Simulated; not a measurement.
Si4+, 10 electrons, occupied as [Ne]. Method: non-relativistic Kohn-Sham, BP86, spin-polarised, spherical densities, point nucleus; computed with a radial shooting solver on a logarithmic mesh with Libxc functionals.

Local quantities along the radius. ELF = 1/(1 + alpha^2) is the electron localisation function; alpha = (tau - tau_W)/tau_unif compares the Pauli kinetic energy density with that of the uniform gas (summed over spins).

```
   r/bohr * ELF (the largest magnitude, 1, reaches the edge; | marks zero)
 0.004858 |                                                      *
 0.005934 |                                                      *
 0.007247 |                                                      *
 0.008852 |                                                      *
  0.01081 |                                                      *
  0.01321 |                                                      *
  0.01613 |                                                      *
   0.0197 |                                                      *
  0.02406 |                                                      *
  0.02939 |                                                      *
   0.0359 |                                                      *
  0.04384 |                                                      *
  0.05355 |                                                      *
  0.06541 |                                                      *
  0.07989 |                                                     *
  0.09758 |                                                  *
   0.1192 |                                        *
   0.1456 |                      *
   0.1778 |            *
   0.2172 |            *
   0.2652 |                      *
    0.324 |                                    *
   0.3957 |                                            *
   0.4833 |                                               *
   0.5903 |                                               *
    0.721 |                                             *
   0.8806 |                                       *
    1.076 |                           *
    1.314 |          *
    1.605 | *
     1.96 *
```

On this mesh the ELF has minima near r = 0.20 bohr, which separate the shells, and maxima near 0.53 (0.87).

Self-consistent cycle (total energy in hartree, residual of the potential): 1: -283.212194, 7e+00; 2: -284.673049, 4e+00; 3: -285.592331, 3e-01; 4: -285.597436, 2e-01; 5: -285.601854, 2e-02; 6: -285.601892, 1e-03; 7: -285.601892, 1e-04; 8: -285.601892, 4e-07; 9: -285.601892, 6e-07; 10: -285.601892, 3e-07; 11: -285.601892, 2e-07; 12: -285.601892, 4e-09; 13: -285.601892, 1e-10.

Timing: the run behind this took 0.11 s on one thread of Arm Neoverse N1. The host was shared, so the time is rough.
